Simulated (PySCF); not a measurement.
Ra⁴²⁺: ionisation energy

Ra⁴²⁺ [Kr] 4d10 (1S) → Ra⁴³⁺ [Kr] 4d9 (2D), as a difference of total energies. All numbers are calculated (PySCF 2.14, the spin-free X2C one-electron Hamiltonian (Gaussian nucleus), in an even-tempered Gaussian basis (18 s from 4.7 bohr⁻², ratio 2.5; 14 p from 6.1 bohr⁻², ratio 2.5; 9 d from 6.1 bohr⁻², ratio 2.5; 4 f from 31 bohr⁻², ratio 2.7; 3 g from 47 bohr⁻², ratio 2.7)). Correlated levels: outer shells: [Ar] 3d10 frozen; virtual orbitals above 40 to 60 times the deepest correlated orbital energy dropped. The calculations carry no spin-orbit coupling.

```json
{"method": "UHF", "ionisation energy (eV)": "2225.6"}
{"method": "MP2 (outer shells)", "ionisation energy (eV)": "2226.1"}
{"method": "SCS-MP2 (outer shells)", "ionisation energy (eV)": "2226.0"}
{"method": "CCSD (outer shells)", "ionisation energy (eV)": "2226.0"}
{"method": "CCSD(T) (outer shells)", "ionisation energy (eV)": "2226.0"}
```

Breit and QED terms and the two-electron picture change are absent.

The reference lies between the lowest fine-structure levels, while these numbers refer to the centres of the terms.

For comparison: 2208 ± 4 eV (theoretical estimate listed by NIST; NIST Atomic Spectra Database, ionization energies).
